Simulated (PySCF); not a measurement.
Calculation: B3LYP-D3(BJ)/def2-TZVP run with PySCF. All species are isolated molecules in the gas phase. One relaxed conformer stands for a flexible species; it need not be the lowest. B3LYP has the VWN-RPA correlation part, as in Gaussian. Delta-SCF ions had no search for a lower state. Excitations are Tamm–Dancoff values on a coarser integration grid. The basis has no diffuse functions, so Rydberg states are missing or too high.

Reference species (SMILES): `CC(C)S` (C–C–S–H torsion 64°) (neutral, multiplicity 1).

```yaml
vertical ionisation energy (Delta-SCF): 9.06 eV
T1 excitation (TDA): 4.90 eV
```

Changed species: `[C-]#[N+]S` (X = isocyano; the reference has X = isopropyl).

Task: What does the change do to the vertical ionisation energy (Delta-SCF) and T1 excitation (TDA)?

Result: the vertical ionisation energy (Delta-SCF) increases by 1.39 eV, to 10.45 eV; the T1 excitation (TDA) drops by 0.69 eV, to 4.21 eV.
